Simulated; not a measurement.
The numbers below are computed, except where a source is named.
Question: Code: a radial shooting solver on a logarithmic mesh with Libxc functionals. Model: scalar-relativistic Kohn-Sham, LDA (Slater exchange, Perdew-Wang correlation), spin-unpolarised, spherical densities, finite nucleus; Fermi nuclear charge, rms radius of each element as measured or else 0.836 A^(1/3) + 0.57 fm. Response by self-consistent Sternheimer equations with the Hartree and adiabatic LDA kernel, the relativistic mass of each level held fixed and spin-orbit coupling left out. For heavy and open-shell atoms this level of theory can miss by tens of per cent. Rank Ac2+, Yb+, Rf+, Ir, Eu3+, Kr2+, Mg+, Ti (NIST ground configurations) by static dipole polarisability, largest first.

Answer: Ti 93.53, Yb+ 52.73, Ac2+ 48.69, Ir 44.64, Rf+ 44.13, Mg+ 29.56, Kr2+ 7.467, Eu3+ 6.171 bohr^3.

Timing: 8 timed runs behind this needed 0.34 to 2.6 s of wall time each (median 1.6 s), on one thread (processor not recorded).
